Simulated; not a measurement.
Calculated with an electronic-structure code (gas phase, PBE0-D4/def2-TZVP geometries, no zero-point term in ΔE). CBS: MP2 limit from def2 TZ/QZ plus the TZ coupled-cluster correction, frozen cores. Functionals use def2-TZVPP. B3LYP here is the variant with VWN-RPA as its local correlation; programs differ in this. One conformer a species, not always the lowest.

`CB(Cl)[SiH2]O` → `C[SiH2]B(O)Cl`  (isomerisation)

```
             level  ΔE (kcal/mol)
           PBE0-D4          -12.0
          B3LYP-D4          -11.0
            B2PLYP          -11.0
            r2SCAN          -11.6
              PBE0          -12.0
     HF/def2-TZVPP           -9.0
SCS-MP2/def2-TZVPP          -10.6
     HF/def2-QZVPP           -8.8
```

(1) What does CCSD(T)/CBS give? (Best estimate.)

Largest T1 diagnostic among the species: 0.013.

## Answers

(1) Computed: -10.6 kcal/mol. The listed levels differ from it by -1.4, -0.4, -0.4, -1.0, -1.4, 1.6, 0.0, 1.8 kcal/mol.

In def2-TZVPP, CCSD(T) changes the Hartree–Fock value by −2.4 kcal/mol (the triples alone add −0.5 kcal/mol) and MP2 changes it by −2.1 kcal/mol.

CCSD(T)/CBS has its own doubt, a few kJ/mol and more with outer-core shells, so smaller differences from it don't rank the levels.

Wall-clock times of runs on species here (11 atoms): PBE0-D4/def2-TZVPP single point (2 runs), 2.5 to 2.9 s each; CCSD(T)/def2-TZVPP single point (2 runs), 2 to 2.2 min each. They ran on 4 threads of Arm Neoverse V2. The hosts were shared, so the times are rough. The program was a development build.
